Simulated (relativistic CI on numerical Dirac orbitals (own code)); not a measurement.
# Sensitivity of the levels of Ts2+ to α and to the nuclear radius

These numbers are calculated, not measured: Dirac-Coulomb-Breit CI, KLI orbitals optimised for each configuration, valence Slater integrals scaled by 0.85, P86 correlation energy added to each configuration, derivatives by finite differences, QED left out (own radial code, finite nucleus).

Configurations in the expansion (outside the closed core [Rn] 5f14 6d10): 7s2 7p3, 7s2 7p2 7d, 7s2 7p2 8s, 7s 7p4, 7s2 7p2 7f, 7s2 7p 7d2, 7s2 7p 6f2, 7s2 7p2 8p. Levels of other configurations are missing.

With x = (α/α₀)² − 1 an excitation energy changes as ω = ω₀ + qx; K = 2q/ω₀ is the relative enhancement. Terms are leading LS components, so labels can repeat. The field-shift factor is F = δν/δ⟨r²⟩ for the transition from the lowest level.

Lowest level 7s2 7p3 2P°_3/2.

```
             Level  ω₀ (cm⁻¹)  q (cm⁻¹)       K  F (GHz/fm²)
 7s2 7p2 8s 4P_1/2    63575.7    -65640   -2.06          667
   7s2 7p3 4S°_3/2    73862.9    181900    4.93         -529
   7s2 7p3 2D°_5/2    79672.8    178300    4.48         -514
 7s2 7p2 7d 2D_3/2    81835.8    -15760  -0.385          206
   7s2 7p3 2P°_1/2    85792.2     36240   0.845         58.5
 7s2 7p2 7d 2D_5/2    86977.7    -19430  -0.447          229
   7s2 7p3 2P°_1/2    87761.9     85680    1.95         -207
7s2 7p2 8p 2P°_3/2   101855.3    -31120  -0.611          272
7s2 7p2 7f 2F°_5/2   138614.6    -25360  -0.366          267
7s2 7p2 7f 2F°_7/2   139471.0    -26090  -0.374          272
 7s2 7p2 8s 4P_3/2   139931.1    114700    1.64          197
 7s2 7p2 8s 2P_1/2   143218.5    123500    1.72          111
 7s2 7p2 8s 2D_5/2   144939.0    112400    1.55          206
```

For a near-neutral ion this model can misplace configurations by up to about 10,000 cm⁻¹ (more where the count of f electrons changes) and terms by 10 to 25 % of their spread. Rates follow the energies as ν³ (E1, M1) or ν⁵ (E2), so they and the lifetimes can be off by large factors. The fine structure of a lone outer electron comes out too small, for d and f at times inverted, and misplaced configurations move strength between like terms.
